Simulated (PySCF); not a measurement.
Si(H)(OH)2(SeH) (H4O2SeSi), SMILES O[SiH](O)[SeH]. Atoms are numbered in the order given.

```xyz
8

Si    -1.0412     0.1970     0.2073
O     -1.7927    -0.6678    -1.0105
O     -1.2440    -0.3867     1.7624
Se     1.2074     0.1841    -0.3210
H     -1.6919     1.5332     0.2079
H     -1.3714    -1.5125    -1.2489
H     -0.7132    -1.1747     1.9774
H      1.5947     0.5723     1.0593
```

Coordinates come from a PBE-D3(BJ)/def2-SVP optimisation. This is a generated structure with no PubChem entry under its InChIKey; it may be hypothetical. The values are those of a single conformer.

The numbers are results of r2SCAN/def2-TZVP (PySCF), not measurements.

ESP charges are fitted to the potential on shells at 1.4 to 2.0 van der Waals radii. Atomic charges (e):

| atom | meta-Löwdin | ESP fit |
|---|---|---|
| Si1 | [?] | 0.41 |
| O2 | -0.74 | -0.51 |
| O3 | -0.74 | -0.53 |
| Se4 | -0.29 | -0.27 |
| H5 | [?] | 0.00 |
| H6 | [?] | 0.40 |
| H7 | [?] | 0.36 |
| H8 | 0.09 | 0.14 |

What belongs in the gaps? (The exact figures need the calculation; the answer reports its results.)


- Si1, meta-Löwdin: 1.10
- H5, meta-Löwdin: -0.11
- H6, meta-Löwdin: 0.35
- H7, meta-Löwdin: 0.35

Computed Mayer and Wiberg (Löwdin basis) orders of the bonds:
```json
[
 {"bond": "Si1–O2", "Mayer": "1.19", "Wiberg": "1.67"},
 {"bond": "Si1–O3", "Mayer": "1.19", "Wiberg": "1.67"},
 {"bond": "Si1–Se4", "Mayer": "1.10", "Wiberg": "1.53"},
 {"bond": "Si1–H5", "Mayer": "0.94", "Wiberg": "0.91"},
 {"bond": "O2–H6", "Mayer": "0.87", "Wiberg": "1.01"},
 {"bond": "O3–H7", "Mayer": "0.87", "Wiberg": "1.01"},
 {"bond": "Se4–H8", "Mayer": "0.95", "Wiberg": "1.01"}
]
```
